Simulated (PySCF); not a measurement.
Simulated outer-valence photoelectron spectrum of `C=C[SiH2][SeH]`. Theory: EOM-IP-CCSD/aug-cc-pVDZ in PySCF, restricted Hartree–Fock reference, 16 core orbitals frozen, non-relativistic, gas phase, PBE0-D3(BJ)/def2-SVP geometry.

Each root has a Gaussian of 0.4 eV full width with its one-hole share as area; cross sections and vibrations are left out, and the highest printed point is 100.

```json
{"ionisation energy (eV)": "8.6", "intensity": "1"}
{"ionisation energy (eV)": "8.8", "intensity": "20"}
{"ionisation energy (eV)": "9.0", "intensity": "82"}
{"ionisation energy (eV)": "9.2", "intensity": "85"}
{"ionisation energy (eV)": "9.4", "intensity": "22"}
{"ionisation energy (eV)": "9.6", "intensity": "1"}
{"ionisation energy (eV)": "9.8", "intensity": "0"}
{"ionisation energy (eV)": "10.0", "intensity": "8"}
{"ionisation energy (eV)": "10.2", "intensity": "58"}
{"ionisation energy (eV)": "10.4", "intensity": "100"}
{"ionisation energy (eV)": "10.6", "intensity": "61"}
{"ionisation energy (eV)": "10.8", "intensity": "85"}
{"ionisation energy (eV)": "11.0", "intensity": "87"}
{"ionisation energy (eV)": "11.2", "intensity": "28"}
{"ionisation energy (eV)": "11.4", "intensity": "41"}
{"ionisation energy (eV)": "11.6", "intensity": "97"}
{"ionisation energy (eV)": "11.8", "intensity": "61"}
{"ionisation energy (eV)": "12.0", "intensity": "21"}
{"ionisation energy (eV)": "12.2", "intensity": "67"}
{"ionisation energy (eV)": "12.4", "intensity": "94"}
{"ionisation energy (eV)": "12.6", "intensity": "33"}
{"ionisation energy (eV)": "12.8", "intensity": "3"}
{"ionisation energy (eV)": "13.0", "intensity": "2"}
{"ionisation energy (eV)": "13.2", "intensity": "24"}
{"ionisation energy (eV)": "13.4", "intensity": "87"}
{"ionisation energy (eV)": "13.6", "intensity": "78"}
{"ionisation energy (eV)": "13.8", "intensity": "27"}
{"ionisation energy (eV)": "14.0", "intensity": "62"}
{"ionisation energy (eV)": "14.2", "intensity": "96"}
{"ionisation energy (eV)": "14.4", "intensity": "38"}
{"ionisation energy (eV)": "14.6", "intensity": "4"}
{"ionisation energy (eV)": "14.8", "intensity": "0"}
{"ionisation energy (eV)": "15.0", "intensity": "0"}
{"ionisation energy (eV)": "15.2", "intensity": "5"}
{"ionisation energy (eV)": "15.4", "intensity": "44"}
{"ionisation energy (eV)": "15.6", "intensity": "96"}
{"ionisation energy (eV)": "15.8", "intensity": "53"}
{"ionisation energy (eV)": "16.0", "intensity": "7"}
{"ionisation energy (eV)": "16.2", "intensity": "0"}
```

Question: Where are the maxima, and how many lines lie under the curve?

Answer: 8 maxima, at 9.1, 10.4, 10.9, 11.6, 12.4, 13.5, 14.2 and 15.6 eV, from 8 lines.

Question: List the lines with their holes.

Answer: 
| E (eV) | leading hole (HF orbital) | area | Koopmans (eV) |
| --- | --- | --- | --- |
| 9.10 | HOMO | 0.96 | 9.58 |
| 10.38 | HOMO-1 | 0.96 | 10.47 |
| 10.91 | HOMO-2 | 0.95 | 11.48 |
| 11.63 | HOMO-3 | 0.95 | 12.66 |
| 12.35 | HOMO-4 | 0.94 | 13.10 |
| 13.48 | HOMO-5 | 0.94 | 14.31 |
| 14.17 | HOMO-6 | 0.94 | 15.55 |
| 15.61 | HOMO-7 | 0.92 | 17.20 |

The widest gap, 1.44 eV, lies between 14.17 and 15.61 eV. Only orbitals with −ε under 21 eV, eight at most, were ionised, so the high end of the curve may lack lines.

Shape of the structure used: `[CH2:1]=[CH:2][SiH2:3][SeH:4]`: C1–C2–Si3–Se4 7°, H–Se4–Si3–C2 67°.

One conformer stands for the species.

Cost: the PySCF run behind this (10 atoms in its input) took 3.4 min of wall time on one thread (processor not recorded).
